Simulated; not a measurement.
Abridged output of a molecular run:

```
Functional definition: HF
983 factors; integrals over basis functions are off by at most 1.5e-3 eV
mean field evaluation 1: about -57503.8768 eV, gradient 4.6e1 eV
mean field evaluation 2: about -57503.8810 eV, gradient 4.6e1 eV
mean field evaluation 4: about -57508.3314 eV, gradient 3.1e0 eV
mean field evaluation 8: about -57508.3644 eV, gradient 1.8e-4 eV
mean field -57508.36442363 eV, -2113.3934119991 hartree, gradient 1.5e-6 eV, S^2 0.000000; 0 other end points of the search recorded, 0 dependent functions left out
12 core orbitals not correlated: weight in the atoms' cores, before any rotation towards them, 1.000 or more for the frozen orbitals, at most 0.000 for the correlated occupied ones
reference -57508.36442363 eV, -2113.3934119991 hartree; 17, 17 occupied and 70, 70 virtual orbitals, 983 factors
second order -19.96493906 eV of doubles, -0.00000000 eV of singles
cycle   1  -19.71058985 eV  change    2.5e-1 eV  update   1.2e-1
cycle   2  -20.31573121 eV  change   -6.1e-1 eV  update   3.6e-2
cycle   3  -20.46589352 eV  change   -1.5e-1 eV  update   2.1e-2
cycle   4  -20.45237233 eV  change    1.4e-2 eV  update   5.6e-3
cycle   5  -20.44986827 eV  change    2.5e-3 eV  update   2.8e-3
cycle   6  -20.45053074 eV  change   -6.6e-4 eV  update   8.2e-4
cycle   7  -20.45017052 eV  change    3.6e-4 eV  update   3.0e-4
cycle   8  -20.45007559 eV  change    9.5e-5 eV  update   8.2e-5
cycle   9  -20.45008672 eV  change   -1.1e-5 eV  update   3.6e-5
perturbative correction -0.54462814 eV, -0.0200147149 hartree
Total energy: -57529.35913849 eV, -2114.1649535393 hartree
```

Its atoms:

Cartesian coordinates in Å:
```
C 1.3168 -0.3196 0.6928
O 0.6593 0.8559 0.2804
Ga -0.9176 0.8464 -0.5241
O -1.5675 -0.8026 -0.7457
H 2.2879 -0.3937 0.1911
H 0.7475 -1.2296 0.4733
H 1.4969 -0.2800 1.7727
H -1.6012 2.1623 -0.9620
H -2.4221 -0.8390 -1.1786
```

Task: Which basis set was used?
A. cc-pV(Q+d)Z
B. cc-pV(T+d)Z
C. def2-TZVPPD
D. def2-SVP

Result: D. It gives 99 functions.

Task: Write the keys of the input that set method, charge and spin (a neutral closed shell needs none for the last two).

Result: 
```yaml
correlation: {method: ccsd_t}
```

Wall times of runs on this molecule (9 atoms): CCSD(T)/def2-SVP single point, 7 s on 2 threads; CCSD(T)/def2-TZVPP single point, 7.5 s on one NVIDIA H100 GPU, with 2 threads. The processor was AMD EPYC 7R13. The hosts and some GPUs were shared, so the times are rough. The program was a development build.
